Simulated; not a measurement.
One reagent, a row of partners

Four-centre ligand exchange: H₂S meets different compounds of Si. Each row is one chosen step, not always the lowest open to these reactants.

Gas-phase electronic energies, without zero-point energy, by CCSD(T) at an estimated basis limit (MP2 extrapolated from triple and quadruple zeta, plus CCSD(T) − MP2 in triple zeta); the program, def2-TZVPP and QZVPP, frozen cores, on PBE0-D4/def2-TZVP structures. Extrapolation: Hartree–Fock as exp(−7.88 √X), correlation as X^−2.97. All energies, in kJ/mol, count from the separated reactants, without counterpoise correction; the start and end structures are the complexes reached by relaxing down from the saddle, and deeper ones may exist. Brackets give SMILES, or, where every atom is bracketed, only which atoms are joined. Steps whose reference was doubtful or whose search ended elsewhere are left out.

| reactants | products | broken | formed | start structure | saddle | end structure | saddle by PBE0-D4/TZ |
| --- | --- | --- | --- | --- | --- | --- | --- |
| SiH₃Br ([SiH3][Br]) + H₂S | SiH₄S ([SiH3][SH]) + HBr | Br–Si, H–S | Br–H, S–Si | -9.4 | ? | 24.3 | 116.4 |
| SiH₂OF₂ ([OH][SiH]([F])[F]) + H₂S | SiH₂SF₂ ([F][SiH]([F])[SH]) + H₂O | H–S, O–Si | H–O, S–Si | -7.4 | 136.2 | 42.5 | 110.3 |
| SiH₃F ([F][SiH3]) + H₂S | SiH₄S ([SiH3][SH]) + HF | F–Si, H–S | F–H, S–Si | -8.4 | 182.8 | 50.9 | 152.8 |
| CH₅FSi ([CH3][SiH2][F]) + H₂S | CH₆SSi ([CH3][SiH2][SH]) + HF | F–Si, H–S | F–H, S–Si | -10.4 | 187.3 | 51.9 | 158.3 |
| SiHF₃ ([F][SiH]([F])[F]) + H₂S | SiH₂SF₂ ([F][SiH]([F])[SH]) + HF | F–Si, H–S | F–H, S–Si | -6.3 | 185.4 | 81.6 | 154.9 |

Task: Fit a straight line of the saddle against the PBE0-D4 saddle to the 4 complete rows, and use it to predict the missing value.

Result: Means: x̄ = 144.1, ȳ = 172.9. Σ(x − x̄)(y − ȳ) = 1666 and Σ(x − x̄)² = 1536, so the slope is 1.084 (correlation 1.00). For x = 116.4: y = 172.9 + 1.084 × (116.4 − (144.1)) = 142.9 kJ/mol. The calculation gives 138.0 kJ/mol, so the line misses by 4.9 kJ/mol.

Above its own start structure that saddle lies 147.3 kJ/mol.

Task: How do the PBE0-D4 saddles lie against the coupled-cluster estimate?

Result: All lower, by 21.6 to 30.5 kJ/mol.

T1 diagnostic: at most 0.013. The filled d shells of Br are correlated in sets not built for that, so values that involve them are less sure.

For scale, one of the runs: CCSD(T)/def2-TZVPP, 244 basis functions, launched by `dft run in.yaml --threads 4 --pin off --events-out ev --progress --plain --max-ram 9574MiB`. Hardware: 4 CPU threads of an Arm Neoverse V2, shared host. Wall time 81 s; peak host memory 4.7 GiB.
